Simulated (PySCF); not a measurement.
The same groups moved round the core (benzothiophene methyl+silyl). Isolated molecules, 0 K electronic values unless said otherwise. Strings in code marks are SMILES.

The vertical ionisation energy (Delta-SCF) from two functionals at the same geometries (B3LYP-D3(BJ)/def2-SVP), both in PySCF: PBE-D3(BJ)/def2-TZVP and B3LYP-D3(BJ)/def2-TZVP. B3LYP has the VWN-RPA correlation part, as in Gaussian. Delta-SCF ions had no search for a lower state. 

```
species                       PBE-D3(BJ)/def2-TZVP (eV)  B3LYP-D3(BJ)/def2-TZVP (eV)
----------------------------  -------------------------  ---------------------------
`Cc1cc([SiH3])cc2c1scc2`                           7.79                         7.90
`Cc1cc2cc([SiH3])ccc2s1`                           7.77                         7.88
`Cc1sc2cc(ccc2c1)[SiH3]`                           7.74                         7.86
`c1c(sc2c1cccc2[SiH3])C`                           7.75                         7.86
`c12c(cc(c(C)c1)[SiH3])ccs2`                       7.77                         7.88
`Cc1ccc([SiH3])c2ccsc12`                           7.78                         7.89
```

Over these rows, drawn at random from the members with no instability flagged (it was tested for open shells, ions and some series alone), PBE minus B3LYP-D3(BJ): mean -0.11 eV, from -0.12 eV to -0.11 eV.
